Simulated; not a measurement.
Sm(fmdH)3 (C3H9N6Sm). The state is a sextet with charge 0. Geometry r2SCAN-D4/def2-SVP.

```xyz
19

Sm   -0.049   -0.164   -0.121
N    -2.004    1.289    0.027
C    -1.269    2.365   -0.223
N    -0.033    2.203   -0.677
H    -2.914    1.509    0.420
H    -1.674    3.385   -0.037
H     0.480    3.074   -0.775
N    -0.846   -2.434   -0.469
C    -0.503   -2.424   -1.750
N     0.031   -1.320   -2.257
H    -1.208   -3.327   -0.149
H    -0.658   -3.324   -2.386
H     0.239   -1.382   -3.249
N     0.486   -0.044    2.249
C     1.781    0.087    1.995
N     2.221   -0.178    0.772
H     0.226    0.244    3.188
H     2.481    0.433    2.788
H     3.213    0.007    0.655
```

In the def2 sets Sm takes a core potential; there is no spin–orbit coupling. With an open 4f shell the SCF may have ended on a state above the lowest. At PBE-D4/def2-SVP, revPBE-D4/def2-TZVP the charge 0 sextet is spin-contaminated (final ⟨S²⟩ up to 8.90, 8.75 for a pure state). No other spin state of charge 0 was run.

(1) Estimate the α-spin orbital energies around the gap (eV) with PBE-D4/def2-SVP, revPBE-D4/def2-TZVP, r2SCAN-D4/def2-TZVP, r2SCANh-D4/def2-TZVP, PBE0-D4/def2-TZVP.

Answers

(1) 
| orbital | PBE-D4/def2-SVP | revPBE-D4/def2-TZVP | r2SCAN-D4/def2-TZVP | r2SCANh-D4/def2-TZVP | PBE0-D4/def2-TZVP |
| --- | --- | --- | --- | --- | --- |
| HOMO−13 | -7.61 | -7.85 | -8.37 | -9.24 | -10.25 |
| HOMO−12 | -7.50 | -7.74 | -8.24 | -8.90 | -10.14 |
| HOMO−11 | -6.96 | -7.17 | -7.67 | -8.83 | -10.04 |
| HOMO−10 | -6.52 | -6.64 | -7.32 | -8.80 | -9.89 |
| HOMO−9 | -5.89 | -6.09 | -7.20 | -8.43 | -9.48 |
| HOMO−8 | -5.87 | -6.05 | -7.07 | -8.21 | -9.40 |
| HOMO−7 | -5.39 | -5.63 | -6.67 | -7.53 | -9.29 |
| HOMO−6 | -5.27 | -5.50 | -6.26 | -7.44 | -8.78 |
| HOMO−5 | -5.16 | -5.38 | -6.25 | -7.10 | -8.18 |
| HOMO−4 | -5.03 | -5.24 | -5.83 | -6.86 | -7.48 |
| HOMO−3 | -4.82 | -5.02 | -5.41 | -6.77 | -7.43 |
| HOMO−2 | -4.68 | -4.91 | -5.31 | -5.76 | -6.28 |
| HOMO−1 | -4.65 | -4.87 | -5.23 | -5.74 | -6.27 |
| HOMO | -4.51 | -4.74 | -5.21 | -5.68 | -6.18 |
| LUMO | -4.04 | -4.20 | -3.99 | -3.23 | -2.43 |
| LUMO+1 | -4.02 | -4.19 | -3.91 | -3.13 | -2.36 |
| LUMO+2 | -0.30 | -0.50 | -0.50 | -0.19 | 0.22 |
| LUMO+3 | -0.21 | -0.45 | -0.48 | -0.18 | 0.23 |
| LUMO+4 | 0.07 | -0.19 | 0.03 | 0.25 | 0.42 |
| LUMO+5 | 0.27 | 0.07 | 0.25 | 0.62 | 0.62 |
| β HOMO | -4.79 | -4.99 | -5.27 | -5.70 | -6.19 |
| β LUMO | -1.35 | -1.55 | -0.94 | -0.23 | 0.35 |

Wall times with 19 atoms in the input: PBE-D4/def2-SVP single point, 39 s; revPBE-D4/def2-TZVP single point, 74 s; PBE0-D4/def2-TZVP single point, 3.1 min; r2SCANh-D4/def2-TZVP single point, 3.8 min; r2SCAN-D4/def2-TZVP single point, 4.8 min. They ran on 4 threads of Arm Neoverse V2. Launch command: `dft run in.yaml --threads 4 --pin off --events-out ev --progress --plain --max-ram 6963MiB`. Each time covers all that its run computed. The hosts were shared, and the program was a development build.
